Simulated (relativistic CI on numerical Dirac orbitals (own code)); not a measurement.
A reference radial Dirac CI calculation of U II gave the lowest total energy -27988.09833 Ha in 50 SCF steps, from this input:

```
atom U  Z=92  charge=1  electrons=91
nucleus A=238  rms_radius_fm=5.8571
hamiltonian dirac-coulomb  breit=on  qed=on  c_scale=1
orbitals kli  potential=per-configuration
slater_scale 1
correlation none
mixing on
grid step=0.0125 r_max=161.8
scf mixing=0.4 start=green max_iterations=150 tolerance=2e-08 node_fill=0.05
configurations
  [Rn] 5f3 7s2
  [Rn] 5f2 6d 7s2
  [Rn] 5f 6d2 7s2
end
```

One setting was then changed, and the output read:

```
SCF 1: [Rn] 5f3 7s2
 iter      energy (Ha)   residual   last orbital (Ha)
    1    -28025.182043   2.19e+00     -0.51926
    2    -28049.133468   9.12e-01     -0.41539
    3    -28051.432443   4.36e-01     -0.47867
    4    -28051.961015   1.02e-01     -0.54421
    5    -28051.966647   1.43e-01     -0.57218
    6    -28051.978388   7.17e-02     -0.42447
    7    -28051.977317   1.50e-01     -0.35532
    8    -28051.976709   1.55e-01     -0.35198
    9    -28051.976960   1.49e-01     -0.35767
   10    -28051.978288   1.39e-01     -0.36387
   11    -28051.978750   1.33e-01     -0.36914
   12    -28051.978838   1.38e-01     -0.36240
   13    -28051.978855   1.54e-01     -0.33879
   14    -28051.978656   4.86e-02     -0.50186
   15    -28051.978527   2.38e-03     -0.58532
   16    -28051.978552   4.92e-04     -0.58541
   17    -28051.978554   8.88e-05     -0.58553
   18    -28051.978558   5.29e-06     -0.58552
   19    -28051.978559   2.18e-06     -0.58552
   20    -28051.978559   3.80e-07     -0.58552
   21    -28051.978559   6.57e-08     -0.58552
   22    -28051.978559   1.47e-08     -0.58552
SCF 2: [Rn] 5f2 6d 7s2
 iter      energy (Ha)   residual   last orbital (Ha)
    1    -28026.622374   2.17e+00     -0.51926
    2    -28049.005459   9.23e-01     -0.42674
    3    -28051.525056   3.82e-01     -0.46306
    4    -28051.925274   6.31e-02     -0.50703
    5    -28051.928426   4.79e-02     -0.50826
    6    -28051.932860   2.32e-03     -0.51240
    7    -28051.932907   1.73e-03     -0.51262
    8    -28051.933077   1.35e-04     -0.51352
    9    -28051.933070   1.24e-05     -0.51359
   10    -28051.933070   6.38e-06     -0.51359
   11    -28051.933070   3.97e-07     -0.51360
   12    -28051.933070   1.80e-07     -0.51360
   13    -28051.933070   3.87e-08     -0.51360
   14    -28051.933070   2.67e-08     -0.51360
   15    -28051.933070   1.04e-08     -0.51360
SCF 3: [Rn] 5f 6d2 7s2
 iter      energy (Ha)   residual   last orbital (Ha)
    1    -28027.807194   2.15e+00     -0.51926
    2    -28048.789746   9.27e-01     -0.43934
    3    -28051.407487   3.73e-01     -0.48324
    4    -28051.777080   6.89e-02     -0.52822
    5    -28051.784843   2.39e-02     -0.53232
    6    -28051.786774   1.77e-03     -0.53410
    7    -28051.786810   1.35e-03     -0.53430
    8    -28051.787006   7.61e-05     -0.53519
    9    -28051.787004   6.61e-06     -0.53522
   10    -28051.787004   4.39e-06     -0.53523
   11    -28051.787003   3.11e-07     -0.53523
   12    -28051.787003   1.19e-07     -0.53523
   13    -28051.787003   1.95e-08     -0.53523
orbital energies (Ha): 5d3/2 -4.2436  5d5/2 -3.9530  6s -2.2186  6p1/2 -1.5705  6p3/2 -1.2445  7s -0.5855  5f5/2 -0.6047  5f7/2 -0.5747
configuration averages (Ha): Dirac-Coulomb, Breit, QED
  5f3                         -28051.978559    0.000000   26.433441
  5f2 6d                      -28051.933070    0.000000   26.434261
  5f 6d2                      -28051.787003    0.000000   26.435170
levels: no., configuration, term, J, E (cm-1), weight
   1 5f3                    4I*  9/2              0.0  0.85
   2 5f3                    4I*  11/2          4357.7  0.95
   3 5f3                    4I*  13/2          8426.5  0.96
   4 5f3                    4F*  3/2           9479.6  0.69
   5 5f3                    2H*  9/2          10981.6  0.43
   6 5f3                    4I*  15/2         12202.6  0.90
   7 5f3                    4F*  5/2          12323.3  0.82
   8 5f2 6d                 4K   11/2         12448.4  0.70
   9 5f3                    4S*  3/2          13488.5  0.67
  10 5f3                    4F*  7/2          13660.5  0.52
  11 5f3                    4G*  5/2          14932.7  0.84
  12 5f2 6d                 4I   9/2          14989.3  0.63
  13 5f2 6d                 4G   5/2          16028.4  0.69
  14 5f3                    4G*  7/2          16650.7  0.52
lowest total energy -28025.665328 Ha
end: converged
```

**Question.** Which setting was changed?
A. Breit term
B. configuration list
C. SCF tolerance
D. node fill of the KLI weights

**Answer.** A. The Breit term off.
